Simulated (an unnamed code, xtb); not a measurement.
One start, two levels: C2H5FSi2 (intended: SMILES FC1=C([SiH3])[SiH2]1), torsions set: Si5-C3-Si4-H6 = 180 deg.

```xyz
10

F      1.8718    -2.1632     0.0841
C      0.8550    -1.3094     0.3653
C      0.1108    -0.1170    -0.0062
Si    -0.1034     1.2799    -1.1855
Si    -0.4463    -0.9040     1.4248
H      0.9150     1.1859    -2.2419
H      0.0488     2.5531    -0.4661
H     -1.4438     1.2101    -1.7857
H     -0.0893    -0.1347     2.6258
H     -1.7187    -1.6007     1.1853
```
Charge 0, spin multiplicity 1.

With GFN2-xTB in xtb 6.7.1 the first stationary point (minimum) lies 125.2 kJ/mol below the start; the intended bonds are there; point group Cs.

Problem. What does B3LYP (VWN5)/def2-TZVP, restricted (unnamed code) give from the same start?

Solution. The same connectivity: the first stationary point (minimum) lies 103.7 kJ/mol below the start; the intended bonds are there; point group Cs.
Bonds (Å): F1–C2 1.334, C2–C3 1.327, C2–Si5 1.791, C3–Si4 1.852, C3–Si5 1.860, Si4–H6 1.481, Si4–H7 1.482, Si4–H8 1.482, Si5–H9 1.478, Si5–H10 1.478; angles (°): F1–C2–C3 133.6, F1–C2–Si5 154.9, C3–C2–Si5 71.5, C2–C3–Si4 142.4, C2–C3–Si5 65.9, Si4–C3–Si5 151.7, C3–Si4–H6 111.6, C3–Si4–H7 109.0, C3–Si4–H8 109.0, H6–Si4–H7 109.4, H6–Si4–H8 109.4, H7–Si4–H8 108.6, C2–Si5–C3 42.6, C2–Si5–H9 122.1 (the first ones only).  Bonds are judged by distance (1.2 times the sum of covalent radii, 1.32 for bridging hydrogen, 1.5 where pieces are held stiffly; atoms across a flat four-ring of two O, N, S or halogen bridges, and doubly bridged s-block atoms, are not joined).
